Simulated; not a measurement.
Species: Ga27+. Configuration: [He] 2s1 2p1 (not the ground configuration). Method: Dirac Kohn-Sham, SOGGA, spin-unpolarised, spherical densities, finite nucleus; open shells fill j = l - 1/2 first; Fermi nuclear charge, rms radius 3.9973 fm; computed with a radial shooting solver on a logarithmic mesh with Libxc functionals.

Normalised radial functions P(r) = r R(r) (large component), r in bohr:

r	2s1/2	2p1/2	3s1/2
0.005348	0.5541	0.0343	0.2946
0.006637	0.6554	0.0497	0.3482
0.008237	0.7667	0.0719	0.4071
0.01022	0.8845	0.1041	0.4691
0.01269	1.0021	0.1503	0.5306
0.01575	1.1087	0.2158	0.5855
0.01954	1.1883	0.3075	0.6249
0.02426	1.2189	0.4331	0.6363
0.0301	1.1728	0.6011	0.6043
0.03736	1.0190	0.8185	0.5112
0.04637	0.7287	1.0876	0.3417
0.05755	0.2857	1.4016	0.0883
0.07142	-0.2997	1.7386	-0.2376
0.08864	-0.9755	2.0565	-0.5946
0.11	-1.6401	2.2935	-0.9023
0.1365	-2.1528	2.3779	-1.0453
0.1708	-2.3733	2.2423	-0.8912
0.212	-2.2093	1.8871	-0.3887
0.2631	-1.7292	1.3787	0.3827
0.3266	-1.1108	0.8459	1.1759
0.4053	-0.5648	0.4181	1.6608
0.503	-0.2161	0.1577	1.6274
0.6243	-0.0584	0.0426	1.1664
0.7748	-0.0103	0.0076	0.6024
0.9616	-0.0011	0.0008	0.2139
1.193	-0.0001	0.0000	0.0486
1.481	0.0000	0.0000	0.0064

2s1/2: eigenvalue -2806.6 eV, 1 radial node at r = 0.0643 bohr, <r> = 0.200 bohr, 90 % of the charge inside 0.306 bohr. 2p1/2: eigenvalue -2734.9 eV, 0 radial nodes, <r> = 0.169 bohr, 90 % of the charge inside 0.273 bohr. 3s1/2 (empty): eigenvalue -1197.6 eV, 2 radial nodes at r = 0.0613, 0.238 bohr, <r> = 0.463 bohr, 90 % of the charge inside 0.668 bohr.

Run time: the run behind this took 0.04 s on one thread (processor not recorded).
